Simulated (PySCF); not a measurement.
PySCF input (MN15/def2-TZVPD):

```python
from pyscf import gto, scf, dft

mol = gto.M(
    atom='''
    Sn   -0.00000000   -0.00000000   -0.29954676
    F     0.00000000    0.00000000    1.66414866
    ''',
    basis='def2-tzvpd',
    ecp='def2-tzvp',
    charge=0,
    spin=1,
    symmetry='C2v',
    verbose=4,
)

mf = dft.UKS(mol, xc='mn15').density_fit(auxbasis='def2-universal-jkfit')
mf.grids.level = 4
mf.conv_tol = 1e-9
mf.max_cycle = 100
mf.max_memory = 1500
mf.kernel()
if not mf.converged:
    mf = mf.newton()
    mf.kernel(mf.make_rdm1())
mf.analyze()
```

End of the output:

```
Extra cycle  E= -313.66429071068  delta_E= -6.29e-11  |g|= 4.42e-06  |ddm|= 1.47e-05
converged SCF energy = -313.66429071068  <S^2> = 0.753069  2S+1 = 2.0030666
**** SCF Summaries ****
Total Energy =                        -313.664290710679722
Nuclear Repulsion Energy =              53.357097386396106
One-electron Energy =                 -622.027412495882118
Two-electron Energy =                  255.006024398806318
Two-electron Coulomb Energy =          282.904527933372492
DFT Exchange-Correlation Energy =      -27.898503534566174
HOMO-LUMO gap [eV] =                     2.775156494508778
Wave-function symmetry = B1
alpha occupancy for each irrep:     A1   A2   B1   B2
                                     8    1    4    3
beta  occupancy for each irrep:     A1   A2   B1   B2
                                     8    1    3    3
**** MO energy ****
alpha MO #1 (A1 #1), energy= -24.220810392914 occ= 1
alpha MO #2 (A1 #2), energy= -4.94773240840767 occ= 1
alpha MO #3 (B2 #1), energy= -3.38360342353081 occ= 1
alpha MO #4 (A1 #3), energy= -3.37348283261211 occ= 1
alpha MO #5 (B1 #1), energy= -3.37012589261402 occ= 1
alpha MO #6 (A1 #4), energy= -1.15966702868532 occ= 1
alpha MO #7 (B2 #2), energy= -1.08539384929769 occ= 1
alpha MO #8 (A1 #5), energy= -1.08405742113566 occ= 1
alpha MO #9 (A2 #1), energy= -1.08321510154759 occ= 1
alpha MO #10 (B1 #2), energy= -1.07552562039734 occ= 1
alpha MO #11 (A1 #6), energy= -1.05844943783798 occ= 1
alpha MO #12 (A1 #7), energy= -0.528210185338086 occ= 1
alpha MO #13 (B1 #3), energy= -0.431843321181559 occ= 1
alpha MO #14 (B2 #3), energy= -0.427689616501476 occ= 1
alpha MO #15 (A1 #8), energy= -0.388437621141779 occ= 1
alpha MO #16 (B1 #4), energy= -0.197035753886942 occ= 1
alpha MO #17 (B2 #4), energy= -0.0950506329354011 occ= 0
alpha MO #18 (A1 #9), energy= -0.0110433190438783 occ= 0
alpha MO #19 (A1 #10), energy= 0.0381388479672857 occ= 0
alpha MO #20 (A2 #2), energy= 0.0853373229218448 occ= 0
alpha MO #21 (A1 #11), energy= 0.0970299215498045 occ= 0
alpha MO #22 (B1 #5), energy= 0.0995024474989199 occ= 0
alpha MO #23 (B2 #5), energy= 0.11526479912195 occ= 0
alpha MO #24 (A1 #12), energy= 0.124578077292931 occ= 0
alpha MO #25 (B1 #6), energy= 0.130523827720248 occ= 0
alpha MO #26 (B2 #6), energy= 0.145943811592248 occ= 0
alpha MO #27 (A1 #13), energy= 0.15145827397993 occ= 0
alpha MO #28 (A1 #14), energy= 0.233819160113967 occ= 0
alpha MO #29 (B2 #7), energy= 0.240658036217624 occ= 0
alpha MO #30 (B1 #7), energy= 0.241185361031717 occ= 0
alpha MO #31 (A2 #3), energy= 0.293296521156989 occ= 0
alpha MO #32 (A1 #15), energy= 0.298142201184046 occ= 0
alpha MO #33 (B1 #8), energy= 0.311463459737408 occ= 0
alpha MO #34 (B2 #8), energy= 0.3171123622347 occ= 0
alpha MO #35 (A1 #16), energy= 0.325967022294353 occ= 0
alpha MO #36 (A1 #17), energy= 0.362579057739005 occ= 0
alpha MO #37 (A1 #18), energy= 0.422921598145006 occ= 0
alpha MO #38 (A2 #4), energy= 0.529866997603506 occ= 0
alpha MO #39 (A1 #19), energy= 0.531014951745263 occ= 0
alpha MO #40 (B1 #9), energy= 0.643855207835001 occ= 0
alpha MO #41 (B2 #9), energy= 0.647922413940708 occ= 0
alpha MO #42 (A1 #20), energy= 0.665777349141237 occ= 0
alpha MO #43 (B1 #10), energy= 0.706727534285889 occ= 0
alpha MO #44 (B1 #11), energy= 0.711566404645612 occ= 0
alpha MO #45 (B2 #10), energy= 0.712330765406219 occ= 0
alpha MO #46 (B2 #11), energy= 0.726425063577535 occ= 0
alpha MO #47 (B1 #12), energy= 0.796144675025437 occ= 0
alpha MO #48 (B2 #12), energy= 0.799125428796148 occ= 0
alpha MO #49 (A1 #21), energy= 0.807530299888013 occ= 0
alpha MO #50 (A2 #5), energy= 0.819330175137647 occ= 0
alpha MO #51 (A1 #22), energy= 0.822546163676699 occ= 0
alpha MO #52 (A1 #23), energy= 1.03806258211209 occ= 0
alpha MO #53 (B1 #13), energy= 1.07799732553235 occ= 0
alpha MO #54 (B2 #13), energy= 1.09230879767377 occ= 0
alpha MO #55 (A1 #24), energy= 1.12577714607548 occ= 0
alpha MO #56 (A2 #6), energy= 1.16460183915406 occ= 0
alpha MO #57 (A1 #25), energy= 1.16726553895184 occ= 0
alpha MO #58 (A1 #26), energy= 1.1840626829618 occ= 0
alpha MO #59 (B1 #14), energy= 1.21570442906256 occ= 0
alpha MO #60 (B2 #14), energy= 1.22442275078009 occ= 0
alpha MO #61 (A1 #27), energy= 1.49757421171886 occ= 0
alpha MO #62 (B1 #15), energy= 2.19784299885222 occ= 0
alpha MO #63 (B2 #15), energy= 2.19874075431454 occ= 0
alpha MO #64 (A2 #7), energy= 2.23678109986997 occ= 0
alpha MO #65 (A1 #28), energy= 2.23780675548834 occ= 0
alpha MO #66 (A1 #29), energy= 2.3052310195196 occ= 0
alpha MO #67 (A2 #8), energy= 2.30532244162478 occ= 0
alpha MO #68 (B2 #16), energy= 2.31921319104673 occ= 0
alpha MO #69 (B1 #16), energy= 2.31939728645535 occ= 0
alpha MO #70 (A1 #30), energy= 2.35446842300317 occ= 0
alpha MO #71 (B1 #17), energy= 2.39412406548166 occ= 0
alpha MO #72 (B2 #17), energy= 2.40066988435448 occ= 0
alpha MO #73 (A1 #31), energy= 2.5734083574612 occ= 0
alpha MO #74 (A1 #32), energy= 3.20863671059595 occ= 0
alpha MO #75 (B2 #18), energy= 3.37341251248401 occ= 0
alpha MO #76 (B1 #18), energy= 3.37486322943372 occ= 0
alpha MO #77 (A1 #33), energy= 3.6309661387487 occ= 0
alpha MO #78 (A1 #34), energy= 4.14708479347683 occ= 0
alpha MO #79 (A1 #35), energy= 6.80100309614797 occ= 0
alpha MO #80 (A2 #9), energy= 6.8010327206867 occ= 0
alpha MO #81 (B2 #19), energy= 6.80749432168371 occ= 0
alpha MO #82 (B1 #19), energy= 6.80750270603301 occ= 0
alpha MO #83 (B2 #20), energy= 6.84255285087843 occ= 0
alpha MO #84 (B1 #20), energy= 6.84609078708486 occ= 0
alpha MO #85 (A1 #36), energy= 6.91753793003142 occ= 0
alpha MO #86 (A2 #10), energy= 8.31013878346495 occ= 0
alpha MO #87 (A1 #37), energy= 8.31029257382265 occ= 0
alpha MO #88 (B2 #21), energy= 8.34621832966798 occ= 0
alpha MO #89 (B1 #21), energy= 8.34875809996646 occ= 0
alpha MO #90 (A1 #38), energy= 8.53563654349169 occ= 0
alpha MO #91 (A1 #39), energy= 35.3866520783721 occ= 0
alpha MO #92 (B1 #22), energy= 36.2703006518399 occ= 0
alpha MO #93 (B2 #22), energy= 36.2790947627875 occ= 0
alpha MO #94 (A1 #40), energy= 36.5368796241065 occ= 0
alpha MO #95 (A1 #41), energy= 54.8017589610046 occ= 0
alpha MO #96 (A1 #42), energy= 113.377178184515 occ= 0
beta  MO #1 (A1 #1), energy= -24.2194776052187 occ= 1
beta  MO #2 (A1 #2), energy= -4.94824275997626 occ= 1
beta  MO #3 (B2 #1), energy= -3.38306056034264 occ= 1
beta  MO #4 (A1 #3), energy= -3.37310096516889 occ= 1
beta  MO #5 (B1 #1), energy= -3.36887185983555 occ= 1
beta  MO #6 (A1 #4), energy= -1.15794004366649 occ= 1
[...]
```
